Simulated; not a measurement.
All-electron atom: Rg in [Rn] 5f14 6d10 7s1 (a chosen configuration; the ground configuration is not known). Method: scalar-relativistic Kohn-Sham, PBE, spin-polarised, spherical densities, point nucleus; open shells are filled with parallel spins first (spin-orbit coupling, left out, can overturn this in heavy ions); computed with a radial shooting solver on a logarithmic mesh with Libxc functionals.

Unscreened Slater integrals over Kohn-Sham orbitals (eV). They are taken over the spin-up orbitals.

| integral | value |
|---|---|
| F0(6d,6d) | 13.258 |
| F2(6d,6d) | 6.8607 |
| F4(6d,6d) | 4.5286 |
| F0(6d,7s) | 10.859 |
| G2(6d,7s) | 3.9797 |
| F0(6d,6p) | 15.675 |
| F2(6d,6p) | 7.3911 |
| G1(6d,6p) | 8.1184 |
| G3(6d,6p) | 5.0877 |
| F0(6d,5f) | 16.970 |
| F2(6d,5f) | 4.7580 |
| F4(6d,5f) | 2.3153 |
| G1(6d,5f) | 1.5705 |
| G3(6d,5f) | 1.4071 |
| G5(6d,5f) | 1.1342 |
| F0(7s,7s) | 9.6448 |
| F0(7s,6p) | 11.876 |
| G1(7s,6p) | 1.3049 |
| F0(7s,5f) | 12.418 |
| G3(7s,5f) | 0.47435 |
| F0(6p,6p) | 20.398 |
| F2(6p,6p) | 11.162 |
| F0(6p,5f) | 23.958 |
| F2(6p,5f) | 9.6701 |
| G2(6p,5f) | 4.6602 |
| G4(6p,5f) | 3.7143 |
| F0(5f,5f) | 33.626 |
| F2(5f,5f) | 17.143 |
| F4(5f,5f) | 11.435 |
| F6(5f,5f) | 8.5008 |

Time and hardware: the run behind this took 0.24 s of wall time on one thread (processor not recorded).
